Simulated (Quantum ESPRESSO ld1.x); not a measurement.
The numbers below are computed, except where a source is named.
Fr3+, 84 electrons, occupied as [Hg] 6p4. Level of theory: non-relativistic Kohn-Sham, PBE, spin-unpolarised, spherical densities, point nucleus; relativity is left out, which matters for an element this heavy (ld1.x of Quantum ESPRESSO 7.5).

Unscreened Slater integrals over Kohn-Sham orbitals (cm^-1).

integral,value
"F0(6p,6p)",92584
"F2(6p,6p)",51163
"F0(6p,6s)",97528
"G1(6p,6s)",66952
"F0(6p,5d)",113030
"F2(6p,5d)",36327
"G1(6p,5d)",10414
"G3(6p,5d)",10086
"F0(6p,5p)",115020
"F2(6p,5p)",31711
"G0(6p,5p)",5461.6
"G2(6p,5p)",7547.7
"F0(6p,5s)",115690
"G1(6p,5s)",7613.5
"F0(6s,6s)",103700
"F0(6s,5d)",124380
"G2(6s,5d)",15448
"F0(6s,5p)",126970
"G1(6s,5p)",9153.8
"F0(6s,5s)",127820
"G0(6s,5s)",6257.5
"F0(5d,5d)",194010
"F2(5d,5d)",103050
"F4(5d,5d)",69912
"F0(5d,5p)",206750
"F2(5d,5p)",109200
"G1(5d,5p)",137900
"G3(5d,5p)",86856
"F0(5d,5s)",211090
"G2(5d,5s)",105270
"F0(5p,5p)",222850
"F2(5p,5p)",120780
"F0(5p,5s)",228500
"G1(5p,5s)",158960
"F0(5s,5s)",234700

Derived for the open shells (J is the average intra-shell exchange parameter used in DFT+U). 6p: J = F2/5 = 10230 cm^-1.

The run behind this took 0.62 s of wall time on one thread (processor not recorded).
